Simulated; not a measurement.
Consider the redistribution: `F[SiH](Cl)[SiH2][SiH3]` + `CB1B[SiH2]1` → `[SiH3]B1B[SiH2]1` + `C[SiH2][SiH](F)Cl`.

Program: an electronic-structure code. Geometries: PBE0-D4/def2-TZVP. ΔE: electronic, gas phase. CBS: MP2 limit from def2 TZ/QZ plus the TZ coupled-cluster correction, frozen cores. Functionals use def2-TZVPP. B3LYP here is the variant with VWN-RPA as its local correlation; programs differ in this. One conformer a species, not always the lowest.

```tsv
level	ΔE (kJ/mol)	difference from CCSD(T)/CBS
PBE-D4	8.3	14.9
r2SCAN-D4	4.3	10.9
PBE0-D4	4.7	11.3
ωB97M-V	-3.2	3.4
B2PLYP	0.1	6.7
PBE	9.0	15.6
PBE0	5.2	11.8
B3LYP	8.3	14.9
HF/def2-TZVPP	4.7	11.3
MP2/def2-TZVPP	-14.8	-8.2
SCS-MP2/def2-TZVPP	-12.8	-6.2
CCSD/def2-TZVPP	-3.5	3.1
CCSD(T)/def2-TZVPP	-5.0	1.6
HF/def2-QZVPP	4.5	11.1
HF/CBS(def2)	4.4	11.0
MP2/CBS(def2)	-16.5	-9.9
CCSD(T)/CBS	-6.6	0
```

Largest T1 diagnostic among the species: 0.015.

In def2-TZVPP, CCSD(T) changes the Hartree–Fock value by −9.6 kJ/mol (the triples alone add −1.4 kJ/mol) and MP2 changes it by −19.5 kJ/mol. From PBE to PBE0 (25 % exact exchange), in def2-TZVPP and without D4, ΔE moves by −3.8 kJ/mol.

CCSD(T)/CBS has its own doubt, a few kJ/mol and more with outer-core shells, so smaller differences from it don't rank the levels.

Wall-clock times of runs on species here (10 to 11 atoms): PBE-D4/def2-TZVPP single point (4 runs), 2.6 to 6.5 s each on 2 to 4 threads; PBE0-D4/def2-TZVP vibrational analysis (2 runs), 2 to 4.7 min each on 2 threads. They ran on Arm Neoverse N1 or Arm Neoverse V2. The hosts were shared, and the program was a development build.
